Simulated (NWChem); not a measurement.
# AlNH$_{3}$Cl$_{3}$; SMILES of its parts N.[Cl][Al]([Cl])[Cl]

```xyz
8

Al     0.0000     0.0000     0.0122
Cl     0.4088    -2.0435     0.4095
Cl    -1.9741     0.6678     0.4096
Cl     1.5653     1.3758     0.4094
N      0.0000     0.0000    -2.0019
H      0.7190     0.6319    -2.3614
H     -0.9067     0.3066    -2.3615
H      0.1879    -0.9386    -2.3613
```
Atoms are numbered in this order, from 1.

Results from NWChem. Pople sets run with spherical d functions. STO-3G and 3-21G are far too small for this property and stand as cheap habits. The geometry was optimised at PBE0/def2-SVP. Vertical excitations in the gas phase; the lowest state need not have the same character in each row.

Taking PBE/6-31+G*, TDA as the yardstick, which of these has the fewest basis functions while keeping “lowest excitation, singlet (eV)” within 0.2 eV of it: PBE/3-21G, TDA; PBE/def2-SVP, TDA; PBE/6-31G*, TDA?

none of them.
| level | basis functions | lowest excitation, singlet (eV) |
|---|---|---|
| PBE/3-21G, TDA | 67 | 6.36 |
| PBE/6-31G*, TDA | 92 | 6.19 |
| PBE/def2-SVP, TDA | 101 | 5.97 |
| PBE/6-31+G*, TDA | 112 | 5.42 |

The yardstick is one finite set, not the basis-set limit.
